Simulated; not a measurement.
Two isomers of CH6BClOSi: A = `C[SiH2]B(O)Cl`, B = `OB(Cl)C[SiH3]`.

Calculated with an electronic-structure code (gas phase, PBE0-D4/def2-TZVP geometries, no zero-point term in ΔE). CBS: MP2 limit from def2 TZ/QZ plus the TZ coupled-cluster correction, frozen cores. Functionals use def2-TZVPP. B3LYP here is the variant with VWN-RPA as its local correlation; programs differ in this. Each species was taken in one conformer, which may not be the lowest.

A:

```xyz
11

C    -1.395    0.165    1.046
Si   -0.179    0.651   -0.293
B     1.123   -0.848   -0.713
O     2.451   -0.713   -0.896
Cl    0.491   -2.493   -0.869
H    -2.120    0.961    1.224
H    -0.878   -0.044    1.985
H    -1.936   -0.736    0.750
H     0.591    1.869    0.110
H    -0.904    0.996   -1.550
H     2.755    0.192   -0.792
```

B:

```xyz
11

O    -0.094    1.738   -1.378
B     0.499    0.583   -1.009
Cl    1.071   -0.528   -2.282
C     0.642    0.203    0.485
Si   -0.753   -0.923    1.062
H    -0.157    1.849   -2.331
H     1.574   -0.338    0.672
H     0.616    1.099    1.113
H    -2.068   -0.261    0.855
H    -0.737   -2.201    0.304
H    -0.593   -1.222    2.510
```

**Question.** Which isomer does CCSD(T)/CBS put lower? Give the gap. (Best estimate.)

**Answer.** The calculation gave: B, by 42.3 kJ/mol.

**Question.** Give E(B) − E(A) in kJ/mol with CCSD/def2-TZVPP, B3LYP-D4, B3LYP, B2PLYP, PBE0-D4, ωB97M-V, r2SCAN-D4. (Best estimate.)

**Answer.** The program gave: CCSD/def2-TZVPP -44.5, B3LYP-D4 -40.5, B3LYP -39.0, B2PLYP -42.4, PBE0-D4 -38.4, ωB97M-V -45.5, r2SCAN-D4 -40.8. None reverses the order clearly.

Largest T1 diagnostic: 0.013.

From PBE to PBE0 (25 % exact exchange), in def2-TZVPP and without D4, E(B) − E(A) moves by −5.3 kJ/mol.

Wall times of runs on species here (11 atoms): PBE0-D4/def2-TZVPP single point (2 runs), 2.5 to 3.2 s each; B3LYP-D4/def2-TZVPP single point (2 runs), 3.9 to 4.8 s each; B97M-V/def2-TZVPP single point, 9 s; wB97M-V/def2-TZVPP single point (2 runs), 9.5 to 12 s each; CCSD(T)/def2-TZVPP single point (2 runs), 2 to 2.3 min each; PBE0-D4/def2-TZVP vibrational analysis, 2.5 min. They ran on 4 threads of Arm Neoverse V1 or Arm Neoverse V2 (where recorded). Some hosts were shared, and the program was a development build.
